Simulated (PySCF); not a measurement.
The vertical singlet excitations below were computed for one of the candidates. The calculation used PySCF, TDDFT CAM-B3LYP/def2-SVPD, vertical, gas phase, core orbitals frozen in the response. Geometries: GFN2-xTB, one conformer each.

```tsv
state	ν̃ (cm⁻¹)	f	main configurations (H = HOMO, L = LUMO)
S1	49640	0.0000	H-1→L (36%), H→L+1 (32%), H-1→L+2 (9%)
S2	51670	0.0039	H-1→L+1 (39%), H→L (30%)
S3	51700	0.0013	H→L+1 (43%), H-1→L (26%), H-2→L+1 (8%)
S4	62790	0.136	H→L (48%), H→L+2 (20%), H-2→L (19%)
S5	64440	0.018	H-1→L+2 (67%), H-1→L (11%), H-1→L+4 (10%)
S6	64690	0.060	H→L+2 (46%), H-2→L (18%), H→L+4 (16%)
S7	66990	0.0046	H-2→L+1 (62%), H→L+1 (16%)
S8	68180	0.0021	H→L+5 (35%), H→L+3 (27%)
```

Triplets computed (Tamm–Dancoff): 5.09, 5.56, 5.56 eV.

Problem. Which structure fits? All have the formula C4H8Si.
A. `C#C[SiH2]CC`
B. `C=C[SiH]1CC1`
C. `C=C[C@H]1C[SiH2]1`

Solution. A. Its S1, at 6.16 eV, is the highest among the candidates; the nearest of the others has S1 at 5.44 eV. S1 is HOMO-1→LUMO (36%), HOMO→LUMO+1 (32%), HOMO-1→LUMO+2 (9%). Löwdin shares by element: HOMO carbon 73% or more, silicon 10% (atoms not listed hold the other 17%); LUMO carbon 42% or more, silicon 23% (atoms not listed hold the other 35%). At the same level the other candidates give, for their lowest levels:
- `C=C[C@H]1C[SiH2]1`: 5.44 eV (f 0.247); 6.00 eV (f 0.029); 6.32 eV (f 0.065); 6.48 eV (f 0.003); 6.67 eV (f 0.072); T1 3.85 eV; HOMO -7.51, LUMO 0.71 eV
- `C=C[SiH]1CC1`: 5.31 eV (f 0.197); 6.26 eV (f 0.008); 6.43 eV (f 0.000); 6.59 eV (f 0.007); 6.92 eV (f 0.066); T1 3.77 eV; HOMO -7.73, LUMO 0.28 eV

Shape of the structure used: `[CH:1]#[C:2][SiH2:3][CH2:4][CH3:5]`: C2–Si3–C4–C5 59°.

Timing: 3 timed runs behind this (TDDFT CAM-B3LYP/def2-SVPD; inputs of 13 atoms) needed 18 to 29 s of wall time each, on one thread of various Arm Neoverse and Intel Xeon processors. The hosts were shared, so the times are rough.
